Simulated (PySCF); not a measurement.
PySCF input:

```python
from pyscf import gto, scf, dft

mol = gto.M(
    atom='''
    B    -0.21756151   -0.02968215   -0.05443514
    H     0.43587359   -0.51872381    0.89116301
    H     0.65193396    0.66713454   -0.61898733
    ''',
    basis='def2-tzvpd',
    charge=-1,
    spin=0,
    verbose=4,
)

mf = dft.RKS(mol, xc='m06l').density_fit(auxbasis='def2-universal-jkfit')
mf.grids.level = 4
mf.conv_tol = 1e-9
mf.max_cycle = 100
mf.max_memory = 1500
mf.kernel()
if not mf.converged:
    mf = mf.newton()
    mf.kernel(mf.make_rdm1())
mf.analyze()
```

Predict the final energy.

-25.93573 Eh (M06-L/def2-TZVPD).
